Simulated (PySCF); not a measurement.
Calculation: B3LYP-D3(BJ)/def2-SVP // PBE-D3(BJ)/def2-SVP (PySCF). Isolated molecules, 0 K electronic values unless said otherwise. B3LYP has the VWN-RPA correlation part, as in Gaussian. 

Reference species: perfluorocubane C8F8 `FC12C3(F)C4(F)C1(F)C1(F)C2(F)C3(F)C41F` (neutral, multiplicity 1).

- LUMO = -2.20 eV
- HOMO–LUMO gap = 5.99 eV
- HOMO = -8.19 eV
- dipole moment = 0.00 D

After one change: the LUMO decreases by 1.12 eV; the HOMO–LUMO gap falls by 2.90 eV; the HOMO rises by 1.78 eV; the dipole moment is nearly the same.

Task: Name the change that produced these shifts. The new species is one of these.
A) Si8Cl8 cube `Cl[Si]12[Si]3(Cl)[Si]4(Cl)[Si]1(Cl)[Si]1(Cl)[Si]2(Cl)[Si]3(Cl)[Si]41Cl`
B) perfluorooctasilacubane Si8F8 `F[Si]12[Si]3(F)[Si]4(F)[Si]1(F)[Si]1(F)[Si]2(F)[Si]3(F)[Si]41F`
C) perfluorododecahedrane C20F20
D) Ge8F8 cube `[F][Ge]12[Ge]3([F])[Ge]4([F])[Ge]1([F])[Ge]1([F])[Ge]2([F])[Ge]3([F])[Ge]41[F]`

Result: A, Si8Cl8 cube `Cl[Si]12[Si]3(Cl)[Si]4(Cl)[Si]1(Cl)[Si]1(Cl)[Si]2(Cl)[Si]3(Cl)[Si]41Cl`
